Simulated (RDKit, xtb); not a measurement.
Molecule: isocyanic acid, CHNO (charge 0, singlet). SMILES: N=C=O

Atoms: N1, C2, O3, H4. Bonds: N1-C2, N1-H4, C2-O3.

Optimised bond lengths (Å) and angles (degrees) at several levels: GFN-FF with xtb; MMFF94 with RDKit; GFN1-xTB with xtb.

| coordinate | GFN-FF | MMFF94 | GFN1-xTB |
|---|---|---|---|
| N1-C2 | 1.268 | 1.170 | 1.188 |
| N1-H4 | 0.982 | 1.023 | 0.996 |
| C2-O3 | 1.150 | 1.173 | 1.159 |
| C2-N1-H4 | 127.3 | 109.3 | 139.0 |
| N1-C2-O3 | 178.7 | 178.5 | 170.7 |
